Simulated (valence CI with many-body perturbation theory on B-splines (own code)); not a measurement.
## Missing levels of Es26+

Computed by relativistic CI+MBPT: five valence electrons over a frozen Dirac-Fock core [Xe] 4f14, radial functions for each j: 7 s, 7 p, 8 d, 6 f, 4 g, 1 h, with the one-electron correlation potential Σ1, the two-electron term Σ2, the three-electron term Σ3, Breit, model QED; selected CI, second order for the rest (own B-spline code, finite nucleus).

No measured spectrum was set against this ion. As an estimate, large intervals hold to a few tenths of a per cent, small ones and those within an open d or f shell to about a per cent. Only levels of the ground parity were solved; by the run's estimate the other parity begins above the list, which can be wrong where configurations are misplaced.

```csv
Level,E (eV)
(5d3/2^4 5d5/2) J=5/2,0.000
(5d3/2^3 5d5/2^2) J=5/2 [a],?
(5d3/2^3 5d5/2^2) J=7/2 [a],16.749
(5d3/2^3 5d5/2^2) J=3/2 [a],17.107
(5d3/2^3 5d5/2^2) J=11/2,17.492
(5d3/2^3 5d5/2^2) J=9/2,18.511
(5d3/2^3 5d5/2^2) J=5/2 [b],19.277
(5d3/2^3 5d5/2^2) J=1/2,20.043
(5d3/2^3 5d5/2^2) J=7/2 [b],20.403
(5d3/2^3 5d5/2^2) J=3/2 [b],?
(5d3/2^2 5d5/2^3) J=5/2 [a],30.333
(5d3/2^2 5d5/2^3) J=7/2 [a],?
(5d3/2^2 5d5/2^3) J=11/2,?
(5d3/2^2 5d5/2^3) J=9/2 [a],33.307
(5d3/2^2 5d5/2^3) J=1/2 [a],34.030
(5d3/2^2 5d5/2^3) J=13/2,?
(5d3/2^2 5d5/2^3) J=3/2 [a],34.694
(5d3/2^2 5d5/2^3) J=5/2 [b],34.886
(5d3/2^2 5d5/2^3) J=9/2 [b],?
(5d3/2^2 5d5/2^3) J=7/2 [b],36.946
```

Levels are named by their leading jj configuration (3d3/2^4 stands for four electrons in 3d with j = 3/2), which in mixed levels can hold well under half, so a name can repeat and another be missing. Letters in brackets count levels of one name in rising energy.

Problem. The levels stand in rising order. What does the calculation give for the missing energies?

Solution. (5d3/2^3 5d5/2^2) J=5/2 [a] 13.748; (5d3/2^3 5d5/2^2) J=3/2 [b] 24.484; (5d3/2^2 5d5/2^3) J=7/2 [a] 32.482; (5d3/2^2 5d5/2^3) J=11/2 32.986; (5d3/2^2 5d5/2^3) J=13/2 34.575; (5d3/2^2 5d5/2^3) J=9/2 [b] 36.548.

The calculation behind this took 5.9 min of wall time on one thread of Arm Neoverse V1. The host was shared with other jobs, which can slow a run.
